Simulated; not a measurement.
Results of a calculation; reference values are marked as such.
All-electron atom: Cm14+ in [Hg] 5f1 6p1 (the NIST ground configuration). Level of theory: Dirac Kohn-Sham, BLYP, spin-unpolarised, spherical densities, finite nucleus; open shells fill j = l - 1/2 first; Fermi nuclear charge, rms radius 5.8153 fm (a radial shooting solver on a logarithmic mesh with Libxc functionals).

Spin-orbit splittings of the eigenvalues, e(l+1/2) - e(l-1/2), with zeta = 2 splitting/(2l+1) and mean radii in bohr:

\begin{tabular}{lrrrrr}
shell & occ. & splitting (eV) & zeta (eV) & <r> j=l-1/2 & <r> j=l+1/2 \\ \hline
2p & 6 & 4740 & 3160 & 0.04254 & 0.05333 \\
3p & 6 & 1104 & 736.3 & 0.1292 & 0.1485 \\
3d & 10 & 218.5 & 87.41 & 0.1278 & 0.1334 \\
4p & 6 & 294.8 & 196.5 & 0.2959 & 0.3333 \\
4d & 10 & 53.49 & 21.40 & 0.3282 & 0.3391 \\
4f & 14 & 14.49 & 4.141 & 0.3239 & 0.3291 \\
5p & 6 & 76.05 & 50.70 & 0.6272 & 0.7004 \\
5d & 10 & 12.07 & 4.826 & 0.7578 & 0.7800 \\
5f & 1 & 2.346 & 0.6702 & 0.9269 & 0.9381 \\
6p & 1 & 21.87 & 14.58 & 1.237 & 1.355 \\
\end{tabular}

Time and hardware: the run behind this needed 0.25 s of wall time on one thread (processor not recorded).
